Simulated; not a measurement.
Molecular dynamics of AlFH3NSi

The input (input.yaml):

```yaml
crystal:
  periodic: [false, false, false]
  atoms:
    - { symbol: F, position_ang: [-1.668229, -1.639088, 0.424256] }
    - { symbol: Si, position_ang: [-0.657803, -1.05914, -0.741527] }
    - { symbol: "N", position_ang: [0.813605, 0.042219, 0.269033] }
    - { symbol: Al, position_ang: [-0.284907, 1.262674, -0.360418] }
    - { symbol: H, position_ang: [0.894576, -1.164302, -0.543488] }
    - { symbol: H, position_ang: [1.497722, -0.291162, 0.939772] }
    - { symbol: H, position_ang: [-0.533864, 2.780702, -0.03323] }
basis:
  gaussian: { orbitals: def2-SVP }
hamiltonian:
  xc: pbe0
md:
  timestep: 0.5
  n_steps: 200
  ensemble: nve
  temperature: 300.0
  initial_velocities: maxwell_boltzmann
  seed: 11072
```

Run as:

```bash
$ dft run input.yaml --threads 1 --pin off --max-ram 2048MiB --backend cpu --events-out ev --progress --plain --runs-dir out
```

It starts at the highest image of a converged band. Of that band: Neighbouring images differ by up to 1.3 eV, so the band resolves the path poorly. A vibrational analysis at the climbing image gives one clearly imaginary mode, 1487i cm⁻¹: a first-order saddle point.

Output, in part (one step line in 4, the closing report, with atoms numbered from 0):

```
md step     0: t =     0.00 fs  T =   300.0 K  F+E_penalty+E_count = -18710.46874865 eV  E_kin = 0.193890 eV  conserved = -18710.27485865 eV  (28 SCF iters)
md step     4: t =     2.00 fs  T =   269.3 K  F+E_penalty+E_count = -18710.44880318 eV  E_kin = 0.174065 eV  conserved = -18710.27473786 eV  (28 SCF iters)
md step     8: t =     4.00 fs  T =   220.7 K  F+E_penalty+E_count = -18710.41724120 eV  E_kin = 0.142650 eV  conserved = -18710.27459121 eV  (27 SCF iters)
md step    12: t =     6.00 fs  T =   205.4 K  F+E_penalty+E_count = -18710.40734842 eV  E_kin = 0.132771 eV  conserved = -18710.27457792 eV  (28 SCF iters)
md step    16: t =     8.00 fs  T =   238.6 K  F+E_penalty+E_count = -18710.42864317 eV  E_kin = 0.154216 eV  conserved = -18710.27442735 eV  (28 SCF iters)
md step    20: t =    10.00 fs  T =   380.7 K  F+E_penalty+E_count = -18710.52016944 eV  E_kin = 0.246016 eV  conserved = -18710.27415383 eV  (27 SCF iters)
md step    24: t =    12.00 fs  T =   744.6 K  F+E_penalty+E_count = -18710.75531875 eV  E_kin = 0.481239 eV  conserved = -18710.27407932 eV  (27 SCF iters)
md step    28: t =    14.00 fs  T =  1375.3 K  F+E_penalty+E_count = -18711.16360008 eV  E_kin = 0.888886 eV  conserved = -18710.27471438 eV  (26 SCF iters)
md step    32: t =    16.00 fs  T =  2093.1 K  F+E_penalty+E_count = -18711.62841608 eV  E_kin = 1.352778 eV  conserved = -18710.27563851 eV  (26 SCF iters)
md step    36: t =    18.00 fs  T =  2609.5 K  F+E_penalty+E_count = -18711.96278641 eV  E_kin = 1.686524 eV  conserved = -18710.27626209 eV  (26 SCF iters)
md step    40: t =    20.00 fs  T =  2758.5 K  F+E_penalty+E_count = -18712.05887536 eV  E_kin = 1.782810 eV  conserved = -18710.27606512 eV  (27 SCF iters)
md step    44: t =    22.00 fs  T =  2644.6 K  F+E_penalty+E_count = -18711.98471031 eV  E_kin = 1.709195 eV  conserved = -18710.27551575 eV  (27 SCF iters)
md step    48: t =    24.00 fs  T =  2488.3 K  F+E_penalty+E_count = -18711.88329395 eV  E_kin = 1.608195 eV  conserved = -18710.27509890 eV  (26 SCF iters)
md step    52: t =    26.00 fs  T =  2451.3 K  F+E_penalty+E_count = -18711.85928046 eV  E_kin = 1.584284 eV  conserved = -18710.27499644 eV  (26 SCF iters)
md step    56: t =    28.00 fs  T =  2563.7 K  F+E_penalty+E_count = -18711.93227501 eV  E_kin = 1.656931 eV  conserved = -18710.27534438 eV  (27 SCF iters)
md step    60: t =    30.00 fs  T =  2691.9 K  F+E_penalty+E_count = -18712.01573245 eV  E_kin = 1.739793 eV  conserved = -18710.27593960 eV  (26 SCF iters)
md step    64: t =    32.00 fs  T =  2611.5 K  F+E_penalty+E_count = -18711.96398812 eV  E_kin = 1.687817 eV  conserved = -18710.27617159 eV  (27 SCF iters)
md step    68: t =    34.00 fs  T =  2249.3 K  F+E_penalty+E_count = -18711.72872942 eV  E_kin = 1.453710 eV  conserved = -18710.27501991 eV  (27 SCF iters)
md step    72: t =    36.00 fs  T =  1930.8 K  F+E_penalty+E_count = -18711.52241660 eV  E_kin = 1.247876 eV  conserved = -18710.27454035 eV  (27 SCF iters)
md step    76: t =    38.00 fs  T =  1822.1 K  F+E_penalty+E_count = -18711.45256747 eV  E_kin = 1.177640 eV  conserved = -18710.27492700 eV  (28 SCF iters)
md step    80: t =    40.00 fs  T =  1826.7 K  F+E_penalty+E_count = -18711.45541233 eV  E_kin = 1.180608 eV  conserved = -18710.27480388 eV  (29 SCF iters)
md step    84: t =    42.00 fs  T =  1967.9 K  F+E_penalty+E_count = -18711.54667918 eV  E_kin = 1.271841 eV  conserved = -18710.27483840 eV  (28 SCF iters)
md step    88: t =    44.00 fs  T =  2238.1 K  F+E_penalty+E_count = -18711.72172842 eV  E_kin = 1.446488 eV  conserved = -18710.27524080 eV  (27 SCF iters)
md step    92: t =    46.00 fs  T =  2498.0 K  F+E_penalty+E_count = -18711.89025947 eV  E_kin = 1.614488 eV  conserved = -18710.27577185 eV  (27 SCF iters)
md step    96: t =    48.00 fs  T =  2559.8 K  F+E_penalty+E_count = -18711.93027568 eV  E_kin = 1.654402 eV  conserved = -18710.27587323 eV  (26 SCF iters)
md step   100: t =    50.00 fs  T =  2368.8 K  F+E_penalty+E_count = -18711.80645201 eV  E_kin = 1.530965 eV  conserved = -18710.27548681 eV  (26 SCF iters)
md step   104: t =    52.00 fs  T =  2020.5 K  F+E_penalty+E_count = -18711.58113336 eV  E_kin = 1.305827 eV  conserved = -18710.27530586 eV  (26 SCF iters)
md step   108: t =    54.00 fs  T =  1589.7 K  F+E_penalty+E_count = -18711.30243307 eV  E_kin = 1.027411 eV  conserved = -18710.27502212 eV  (27 SCF iters)
md step   112: t =    56.00 fs  T =  1190.0 K  F+E_penalty+E_count = -18711.04363766 eV  E_kin = 0.769097 eV  conserved = -18710.27454094 eV  (28 SCF iters)
md step   116: t =    58.00 fs  T =   991.9 K  F+E_penalty+E_count = -18710.91541896 eV  E_kin = 0.641067 eV  conserved = -18710.27435233 eV  (28 SCF iters)
md step   120: t =    60.00 fs  T =  1064.2 K  F+E_penalty+E_count = -18710.96242344 eV  E_kin = 0.687809 eV  conserved = -18710.27461458 eV  (28 SCF iters)
md step   124: t =    62.00 fs  T =  1319.9 K  F+E_penalty+E_count = -18711.12794833 eV  E_kin = 0.853058 eV  conserved = -18710.27489013 eV  (28 SCF iters)
md step   128: t =    64.00 fs  T =  1671.7 K  F+E_penalty+E_count = -18711.35512984 eV  E_kin = 1.080421 eV  conserved = -18710.27470898 eV  (26 SCF iters)
md step   132: t =    66.00 fs  T =  2167.0 K  F+E_penalty+E_count = -18711.67532655 eV  E_kin = 1.400505 eV  conserved = -18710.27482127 eV  (26 SCF iters)
md step   136: t =    68.00 fs  T =  2751.4 K  F+E_penalty+E_count = -18712.05393506 eV  E_kin = 1.778250 eV  conserved = -18710.27568549 eV  (29 SCF iters)
md step   140: t =    70.00 fs  T =  3160.6 K  F+E_penalty+E_count = -18712.31877329 eV  E_kin = 2.042685 eV  conserved = -18710.27608851 eV  (26 SCF iters)
md step   144: t =    72.00 fs  T =  3262.2 K  F+E_penalty+E_count = -18712.38438717 eV  E_kin = 2.108344 eV  conserved = -18710.27604273 eV  (27 SCF iters)
md step   148: t =    74.00 fs  T =  3092.2 K  F+E_penalty+E_count = -18712.27440593 eV  E_kin = 1.998515 eV  conserved = -18710.27589052 eV  (26 SCF iters)
md step   152: t =    76.00 fs  T =  2733.0 K  F+E_penalty+E_count = -18712.04198886 eV  E_kin = 1.766312 eV  conserved = -18710.27567639 eV  (26 SCF iters)
md step   156: t =    78.00 fs  T =  2272.8 K  F+E_penalty+E_count = -18711.74436219 eV  E_kin = 1.468940 eV  conserved = -18710.27542245 eV  (26 SCF iters)
md step   160: t =    80.00 fs  T =  1821.6 K  F+E_penalty+E_count = -18711.45202800 eV  E_kin = 1.177297 eV  conserved = -18710.27473114 eV  (27 SCF iters)
md step   164: t =    82.00 fs  T =  1616.2 K  F+E_penalty+E_count = -18711.31888472 eV  E_kin = 1.044568 eV  conserved = -18710.27431640 eV  (27 SCF iters)
md step   168: t =    84.00 fs  T =  1762.3 K  F+E_penalty+E_count = -18711.41410357 eV  E_kin = 1.138966 eV  conserved = -18710.27513751 eV  (27 SCF iters)
md step   172: t =    86.00 fs  T =  1993.8 K  F+E_penalty+E_count = -18711.56415572 eV  E_kin = 1.288611 eV  conserved = -18710.27554512 eV  (27 SCF iters)
md step   176: t =    88.00 fs  T =  2137.7 K  F+E_penalty+E_count = -18711.65704700 eV  E_kin = 1.381575 eV  conserved = -18710.27547155 eV  (27 SCF iters)
md step   180: t =    90.00 fs  T =  2204.9 K  F+E_penalty+E_count = -18711.70042488 eV  E_kin = 1.425000 eV  conserved = -18710.27542463 eV  (27 SCF iters)
md step   184: t =    92.00 fs  T =  2210.1 K  F+E_penalty+E_count = -18711.70386876 eV  E_kin = 1.428361 eV  conserved = -18710.27550775 eV  (30 SCF iters)
md step   188: t =    94.00 fs  T =  2116.9 K  F+E_penalty+E_count = -18711.64370449 eV  E_kin = 1.368130 eV  conserved = -18710.27557419 eV  (31 SCF iters)
md step   192: t =    96.00 fs  T =  1888.9 K  F+E_penalty+E_count = -18711.49624898 eV  E_kin = 1.220809 eV  conserved = -18710.27543949 eV  (31 SCF iters)
md step   196: t =    98.00 fs  T =  1560.2 K  F+E_penalty+E_count = -18711.28340192 eV  E_kin = 1.008331 eV  conserved = -18710.27507107 eV  (31 SCF iters)
md step   200: t =   100.00 fs  T =  1250.1 K  F+E_penalty+E_count = -18711.08261720 eV  E_kin = 0.807953 eV  conserved = -18710.27466406 eV  (28 SCF iters)
Total energy: -18711.08264519 eV, -687.6196043834 hartree
Atom 0 at    -1.605277    -2.015886     0.455070 Å, force     0.263328     2.203391    -0.711005 eV/Å
Atom 1 at    -0.709903    -0.951897    -0.611246 Å, force     1.505128    -1.012011     2.617124 eV/Å
Atom 2 at     0.801426    -0.066908     0.206020 Å, force    -3.751519     1.385021    -1.528462 eV/Å
Atom 3 at    -0.230671     1.523050    -0.424269 Å, force     1.187583    -3.826105     0.259873 eV/Å
Atom 4 at    -0.056188    -2.285983    -0.963509 Å, force     0.118126     0.699708    -1.208553 eV/Å
Atom 5 at     1.316152    -0.695404     0.833291 Å, force     0.395617     0.854596    -0.004281 eV/Å
Atom 6 at    -0.418928     2.967194    -1.132666 Å, force     0.281736    -0.304600     0.575304 eV/Å
Dipole moment:     0.233241     0.880389    -0.040879 e Å
```

The run went to its last step. The conserved energy stayed within 0.2 meV per atom of its start (net change 0.028 meV per atom), so the integration is sound. The system heated up, since it started high on the potential surface and ran downhill. A run of 0.1 ps of so small a system gives no equilibrium averages. The orbitals stay closed-shell, which can raise the energy where a bond breaks towards radicals; this wasn't checked here.

The step under study would form N3–H5 and break Si2–H5. These pairs go: N3–H5 1.46 → 2.65 Å, Si2–H5 1.57 → 1.53 Å. In the last frame they stand as before the step (other bonds may differ from the relaxed reactants and products). It ends as one piece, AlFH3NSi. Pairs count as bonded within 1.25 times the sum of covalent radii (0.12 Å more for H–H).

Last frame:

```xyz
7
Properties=species:S:1:pos:R:3
F -1.605 -2.016 0.455
Si -0.710 -0.952 -0.611
N 0.801 -0.067 0.206
Al -0.231 1.523 -0.424
H -0.056 -2.286 -0.964
H 1.316 -0.695 0.833
H -0.419 2.967 -1.133
```

Run time: 4.5 min on 1 thread of Intel(R) Xeon(R) 6975P-C (Granite Rapids), on a shared host, peak memory 0.16 GiB.
